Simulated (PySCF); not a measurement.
**What settings do to a single point of [PbBr3]+**

The sound run of [PbBr3]+ (singlet) uses PySCF 2.14.0, RKS B3LYP, Pb def2-SVP with ECP60, Br def2-SVP; non-relativistic Hamiltonian with scalar-relativistic core potentials where named; density fitting; no spin-orbit coupling, grid (50, 194), threshold 1e-8 Eh and 55 cycles, at the relaxed geometry:

```xyz
4

Pb    0.0000    0.0000    0.0000
Br    2.5347    0.0000    0.0000
Br   -1.2674    2.1951    0.0000
Br   -1.2674   -2.1951    0.0000
```

There Pb1 has a Mulliken charge of 0.89 e and the dipole about the centre of mass is 0.00 D. Each run below changes one thing and starts from free metal ions and neutral atoms unless it says otherwise; with 55 cycles, smearing, a level shift and second-order steps follow where DIIS fails, and their cycles count. Energy shifts count from the sound run.

```tsv
change	outcome	cycles	energy shift (eV)	largest force component (eV/Å)	charge on Pb1 (e)	dipole about the centre of mass (D)
all coordinates × 1.12	converged	10	0.96	1.65	0.94	0.00
grid (40, 110)	converged	10	-0.19	0.06	0.89	0.01
```

Task: One further run converged with energy shift (eV) 725.44, largest force component (eV/Å) 3145.05, charge on Pb1 (e) 2.35, dipole about the centre of mass (D) 5.53. Which change was it?
A. threshold 1e-05
B. start from the bare core Hamiltonian, limit 74 cycles
C. Br3 put 0.8 Å from Pb1, limit 90 cycles

Result: C.

Task: And the other changes listed?

Result: 
| change | outcome | cycles | energy shift (eV) | largest force component (eV/Å) | charge on Pb1 (e) | dipole about the centre of mass (D) |
| --- | --- | --- | --- | --- | --- | --- |
| threshold 1e-05 | converged | 7 | 0.0000 | 0.02 | 0.89 | 0.00 |
| start from the bare core Hamiltonian, limit 74 cycles | converged | 19 | 0.0000 | 0.02 | 0.89 | 0.00 |

Unsound on purpose, so not properties of the compound: Br3 put 0.8 Å from Pb1, limit 90 cycles.

Forces carry noise of the integration grid, about 0.01 to 0.03 eV/Å.

Time and hardware: 7 timed runs behind this (inputs of 4 atoms) took 6.6 to 19 s of wall time each (median 7.9 s), on 2 threads of Arm Neoverse V1. The hosts were shared, so the times are rough.
